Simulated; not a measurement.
Reaction (ligand exchange at the Si–O bond): `O[SiH2]OCS` + `CN[SiH3]` → `CN([SiH3])[SiH2]O` + `OCS`

Isolated molecules relaxed with PBE0-D4/def2-TZVP; ΔE leaves out vibrations. CBS: MP2 limit from def2 TZ/QZ plus the TZ coupled-cluster correction, frozen cores. DFT in def2-TZVPP. B3LYP here is the variant with VWN-RPA as its local correlation; programs differ in this. One conformer a species, not always the lowest.

| level | ΔE (kcal/mol) | difference from CCSD(T)/CBS |
| --- | --- | --- |
| PBE-D4 | 11.8 | 0.2 |
| r2SCAN-D4 | 13.0 | 1.4 |
| PBE0-D4 | 11.7 | 0.1 |
| B3LYP-D4 | 12.9 | 1.3 |
| ωB97X-V | 12.4 | 0.8 |
| ωB97M-V | 12.2 | 0.6 |
| B2PLYP | 12.9 | 1.3 |
| PBE | 12.1 | 0.5 |
| r2SCAN | 13.2 | 1.6 |
| PBE0 | 12.0 | 0.4 |
| MP2/def2-TZVPP | 11.6 | 0.0 |
| CCSD/def2-TZVPP | 11.9 | 0.3 |
| CCSD(T)/def2-TZVPP | 11.7 | 0.1 |
| MP2/def2-QZVPP | 11.6 | 0.0 |
| SCS-MP2/def2-QZVPP | 11.9 | 0.3 |
| CCSD/CBS(def2) | 11.8 | 0.2 |
| CCSD(T)/CBS | 11.6 | 0 |

Largest T1 diagnostic among the species: 0.012.

In def2-TZVPP, CCSD(T) changes the Hartree–Fock value by −2.4 kcal/mol (the triples alone add −0.2 kcal/mol) and MP2 changes it by −2.5 kcal/mol.

CCSD(T)/CBS has its own doubt, a few kJ/mol and more with outer-core shells, so smaller differences from it don't rank the levels.

Wall times of runs on species here: PBE0-D4/def2-TZVP vibrational analysis (2 runs), 35 s to 2.8 min each. They ran on 2 threads of Intel Xeon Platinum 8488C (where recorded). Some shared hosts; development build.
